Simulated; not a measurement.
Species: the uranium ion U82+. Configuration: [Ne]. Calculated with a radial shooting solver on a logarithmic mesh with Libxc functionals: Dirac Kohn-Sham, PBE, spin-unpolarised, spherical densities, finite nucleus; Fermi nuclear charge, rms radius 5.8571 fm.

Normalised radial functions P(r) = r R(r) (large component), r in bohr:

```
   r/bohr * 2p3/2, o 3s1/2 (the largest magnitude, 4.11, reaches the edge; | marks zero, & curves that meet)
0.0009274                             *   o
 0.001277                             *    o
 0.001759                             *     o
 0.002422                             |*     o
 0.003336                             |*     o
 0.004557                             | *     o
 0.006275                             |   *   o
 0.008642                             |     *o
   0.0119                             |   o    *
  0.01639                            o|             *
  0.02239                       o     |                   *
  0.03083                  o          |                        *
  0.04246                 o           |                          *
  0.05848                        o    |                        *
  0.08053                             |       o        *
     0.11                             |        *         o
   0.1515                             |  *               o
   0.2086                             *         o
   0.2873                             *  o
   0.3957                             &
```

2p3/2: eigenvalue -25105 eV, 0 radial nodes, <r> = 0.0549 bohr, 90 % of the charge inside 0.0889 bohr. 3s1/2 (empty): eigenvalue -12277.3 eV, 2 radial nodes at r = 0.0156, 0.0668 bohr, <r> = 0.135 bohr, 90 % of the charge inside 0.198 bohr.

Time and hardware: the calculation behind this needed 0.07 s on one thread (processor not recorded).
